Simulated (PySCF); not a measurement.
H₄BeOSSi, singlet, geometry from GFN2-xTB (such geometries of metal compounds can be far from the true shape).

The PySCF input:
```python
from pyscf import gto, scf, dft, solvent

mol = gto.M(
    atom='''
Be    0.26136023    0.28940997    0.54484474
S     0.91392616    1.19100931    2.10107710
H     2.01002560    0.50232737    2.34581526
O    -0.27010610   -0.31995557   -0.58763127
Si   -0.88697221   -1.03702715   -1.91078852
H    -2.29728571   -1.27174789   -1.61316817
H    -0.12258912   -2.27211933   -2.07013639
H    -0.67995032   -0.09422429   -3.00703361
''',
    basis='6-31g*',
    verbose=4,
)

mf = dft.RKS(mol)
mf.xc = 'b3lyp'
mf = mf.PCM()
mf.with_solvent.method = 'IEF-PCM'
mf.with_solvent.eps = 35.688
mf.kernel()
```

**Question.** Predict the total energy from B3LYP/6-31G*, IEF-PCM(acetonitrile) in PySCF.

**Answer.** -780.2080 Eh

**Question.** What dipole moment does B3LYP/6-31G*, IEF-PCM(acetonitrile) give?

**Answer.** 2.55 D

**Question.** What nuclear repulsion energy does B3LYP/6-31G*, IEF-PCM(acetonitrile) give?

**Answer.** 158.0656 Eh

**Question.** Predict the HOMO-LUMO gap from B3LYP/6-31G*, IEF-PCM(acetonitrile).

**Answer.** 7.18 eV

**Question.** Roughly what does it cost on one core?

**Answer.** roughly 21 core-seconds.
